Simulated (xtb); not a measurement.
BiI2, charge +1, singlet, geometry from GFN2-xTB (such geometries of metal compounds can be far from the true shape); GFN2-xTB (xtb).

This input is right and runs as meant.

Input for xtb:
```
$ xtb mol.xyz --gfn 2 --chrg 1 --uhf 0 --json

# file mol.xyz
3

Bi     0.86767310     0.43113642     0.27718616
I     -1.00884033     1.16616633    -1.52475723
I     -0.34996849    -1.84134224     1.09067324
```

It converges to -9.64086 Eh.

Edit:
```diff
-$ xtb mol.xyz --gfn 2 --chrg 1 --uhf 0 --json
+$ xtb mol.xyz --gfn 2 --chrg 1 --uhf 1 --json
```

Q: What happens when this is run?

A: --uhf was given the multiplicity, not the number of unpaired electrons. The program accepts it and gives the same energy as the correct input, -9.64086 Eh, so here the slip does no harm.

Edit:
```diff
 # file mol.xyz
-3
+4
```

Q: What does the program do after this edit?

A: The first line of the XYZ file counts one atom too many. The program stops before any SCF cycle: `-1- Error: Atom number missmatch in xyz file`.

Edit:
```diff
-$ xtb mol.xyz --gfn 2 --chrg 1 --uhf 0 --json
+$ xtb mol.xyz --gfn 2 --chrg 1 --uhf 0 --alpb actone --json
```

Q: What happens when this is run?

A: The solvent name is misspelt. The program stops before any SCF cycle: `-1- solv_model_loadInternalParam: solvent: 'actone' is not parametrized`.

Edit:
```diff
 3
-
```

Q: What happens when this is run?

A: The XYZ file lacks its comment line. The program stops before any SCF cycle: `-1- Error: Atom number missmatch in xyz file`.
